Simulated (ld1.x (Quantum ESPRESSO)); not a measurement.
# Which change was made? (Fr, TM)

Fr, norm-conserving Troullier–Martins (Kleinman–Bylander form), made with ld1.x (Quantum ESPRESSO) 7.5 (PBE, scalar-relativistic). Core [Rn], reference 7s1 7p0. Waves: 7p (bound, empty): rc 4.20 bohr; 6d channel at 0.2 Ry: rc 4.10 bohr; 7s (bound): rc 4.20 bohr. Local part: the s channel. Core correction: none.

Cutoffs, loose and tight: the cutoffs (Ry, on a coarse ladder) from which the occupation-weighted sum of valence levels, in a spherical-Bessel basis at the reference potential, stays within 10 and 1 mRy of its value at 400 Ry. They do not see the model core or the augmentation charge, which bear on the density cutoff. Test errors are all-electron minus pseudo excitation energies from the reference, over the configurations 7s0.5 7p0; 7s0 7p1; variants that change the core or the reference have their own tests.

The base gives: outcome: generated; cutoff, loose: 6 Ry; cutoff, tight: 6 Ry; bound ghosts: p; largest test error (meV): +143.

(1) After one change the result is: outcome: generated; cutoff, loose: 6 Ry; cutoff, tight: 6 Ry; bound ghosts: p; largest test error (meV): -7.4. Which change was it?
A. core correction a·sin(br)/r model core inside 4.02 bohr
B. core correction a·sin(br)/r model core inside 4.42 bohr
C. core correction a·sin(br)/r model core inside 3.60 bohr
D. core correction a·sin(br)/r model core inside 1.70 bohr
E. core correction a·sin(br)/r model core inside 4.80 bohr

Results:

(1) C. The others give: core correction a·sin(br)/r model core inside 4.02 bohr → outcome: generated; cutoff, loose: 6 Ry; cutoff, tight: 6 Ry; bound ghosts: p; largest test error (meV): +2.6 | core correction a·sin(br)/r model core inside 4.80 bohr → outcome: generated; cutoff, loose: 6 Ry; cutoff, tight: 6 Ry; bound ghosts: p; largest test error (meV): +24 | core correction a·sin(br)/r model core inside 4.42 bohr → outcome: generated; cutoff, loose: 6 Ry; cutoff, tight: 6 Ry; bound ghosts: p; largest test error (meV): +13 | core correction a·sin(br)/r model core inside 1.70 bohr → outcome: generated; cutoff, loose: 6 Ry; cutoff, tight: 6 Ry; bound ghosts: p; largest test error (meV): -14.

Time and hardware: 6 timed runs behind this took 0.77 to 0.81 s of wall time each (median 0.77 s), on one thread (processor not recorded).
